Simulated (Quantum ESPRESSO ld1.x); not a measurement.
No2+, configuration [Rn] 5f13 6f1 (not the ground configuration). Calculated with ld1.x of Quantum ESPRESSO 7.5: Dirac Kohn-Sham, Engel-Vosko exchange with Perdew-Wang LDA correlation, spin-unpolarised, spherical densities, point nucleus; open shells fill j = l - 1/2 first.

Unscreened Slater integrals over Kohn-Sham orbitals (eV). Large and small components are both included. Empty in this configuration: 7s1/2.

F0(6f5/2,6f5/2): 4.3643
F2(6f5/2,6f5/2): 2.3694
F4(6f5/2,6f5/2): 1.5690
F0(6f5/2,5f7/2): 5.5995
F2(6f5/2,5f7/2): 0.50010
F4(6f5/2,5f7/2): 0.15267
G2(6f5/2,5f7/2): 0.10892
G4(6f5/2,5f7/2): 0.082545
G6(6f5/2,5f7/2): 0.063777
F0(6f5/2,5f5/2): 5.6037
F2(6f5/2,5f5/2): 0.47810
F4(6f5/2,5f5/2): 0.14457
G0(6f5/2,5f5/2): 0.10345
G2(6f5/2,5f5/2): 0.10657
G4(6f5/2,5f5/2): 0.080360
F0(6f5/2,6p3/2): 5.5311
F2(6f5/2,6p3/2): 0.90974
G2(6f5/2,6p3/2): 0.16239
G4(6f5/2,6p3/2): 0.11943
F0(6f5/2,7s1/2): 5.3104
G3(6f5/2,7s1/2): 1.2138
F0(5f7/2,5f7/2): 24.193
F2(5f7/2,5f7/2): 11.966
F4(5f7/2,5f7/2): 7.8113
F6(5f7/2,5f7/2): 5.7371
F0(5f7/2,5f5/2): 24.562
F2(5f7/2,5f5/2): 12.159
F4(5f7/2,5f5/2): 7.9437
G2(5f7/2,5f5/2): 12.136
G4(5f7/2,5f5/2): 7.9315
G6(5f7/2,5f5/2): 5.8286
F0(5f7/2,6p3/2): 17.909
F2(5f7/2,6p3/2): 7.4411
G2(5f7/2,6p3/2): 4.4295
G4(5f7/2,6p3/2): 3.3194
F0(5f7/2,7s1/2): 10.341
G3(5f7/2,7s1/2): 0.58753
F0(5f5/2,5f5/2): 24.947
F2(5f5/2,5f5/2): 12.373
F4(5f5/2,5f5/2): 8.0929
F0(5f5/2,6p3/2): 18.042
F2(5f5/2,6p3/2): 7.3430
G2(5f5/2,6p3/2): 4.1882
G4(5f5/2,6p3/2): 3.1670
F0(5f5/2,7s1/2): 10.369
G3(5f5/2,7s1/2): 0.55286
F0(6p3/2,6p3/2): 15.478
F2(6p3/2,6p3/2): 8.4593
F0(6p3/2,7s1/2): 9.8565
G1(6p3/2,7s1/2): 1.4262
F0(7s1/2,7s1/2): 8.2352

The run behind this took 1.3 s of wall time on one thread of Intel Xeon at 2.6 GHz. The host was shared with other jobs.
